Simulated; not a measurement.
Reactions of C2H9BOSi, SMILES `BOC[SiH2]C`.

Program: an electronic-structure code. Geometries: PBE0-D4/def2-TZVP. ΔE: electronic, gas phase. CCSD(T)/CBS is the MP2 limit (def2-TZVPP, def2-QZVPP) plus CCSD(T) − MP2 in def2-TZVPP, frozen cores. This one scheme is used for every species. Functionals use def2-TZVPP. B3LYP here is the variant with VWN-RPA as its local correlation; programs differ in this. For As, Ge, Se, Ti outer-core shells are correlated without core-valence functions, which leaves a few kJ/mol of doubt a bond. Scalar relativity is left out up to krypton. One conformer a species, not always the lowest.

| reaction | PBE0-D4 (kcal/mol) | MP2/CBS(def2) (kcal/mol) | B3LYP-D4 (kcal/mol) | B2PLYP (kcal/mol) | CCSD(T)/CBS(def2) (kcal/mol) |
| --- | --- | --- | --- | --- | --- |
| `BOC[SiH2]C` + `[AlH3]` → `BO[CH2][AlH2]` + `C[SiH3]` | 0.9 | 1.2 | 0.8 | 0.3 | 1.1 |
| `BOC[SiH2]C` + `CCCC(=O)O` → `CC(C)CC(=O)O` + `BOC[SiH3]` | 9.9 | 9.2 | 9.8 | 9.7 | 9.0 |
| `BOC[SiH2]C` + H–F → `C[SiH2]CF` + `BO` | 1.6 | 4.1 | 1.0 | 0.6 | 2.9 |
| `BOC[SiH2]C` → `BOC` + `C[SiH]` | 54.7 | 56.6 | 51.4 | 50.7 | 52.5 |
| `BOC[SiH2]C` + arsine → `C[SiH2][AsH2]` + `BOC` | -11.9 | -12.1 | -10.5 | -10.9 | -11.1 |
| `BOC[SiH2]C` + `[SH][Ti]([Cl])([Cl])[Cl]` → `C[SiH2][S][Ti]([Cl])([Cl])[Cl]` + `BOC` | -23.5 | -26.9 | -22.9 | -22.4 | -24.1 |
| `BOC[SiH2]C` + `C[SeH]` → `C[SiH2][Se]C` + `BOC` | -19.4 | -21.1 | -18.5 | -18.6 | -19.4 |
| `BOC[SiH2]C` + `C[O][Ge]([OH])([O]C)[O]C` → `C[O][Ge]([O]C)([O]C)[O]C` + `BOC[SiH3]` | 24.4 | 26.0 | 22.7 | 23.7 | 24.3 |
| `BOC[SiH2]C` + CH₄ → `CC[SiH2]C` + `BO` | -10.9 | -12.5 | -8.9 | -9.9 | -11.2 |
| `BOC[SiH2]C` + `CC[SeH]` → `CC[Se][SiH2]C` + `BOC` | -19.3 | -21.0 | -18.4 | -18.3 | -19.3 |

Largest T1 diagnostic: 0.026, for `[SH][Ti]([Cl])([Cl])[Cl]`, so its coupled-cluster energy is less sure.

Wall times of runs on species here (2 to 21 atoms): PBE0-D4/def2-TZVPP single point (24 runs), 0.15 to 8.6 s each on 2 to 5 threads, plus one NVIDIA H100 GPU for 6 of the runs; PBE0-D4/def2-TZVP vibrational analysis (19 runs), 1.2 s to 3.7 min each on 2 to 4 threads, plus one NVIDIA H100 GPU for one of the runs. They ran on various AMD EPYC, Arm Neoverse and Intel Xeon processors (where recorded). Some hosts and some GPUs were shared, and the program was a development build.
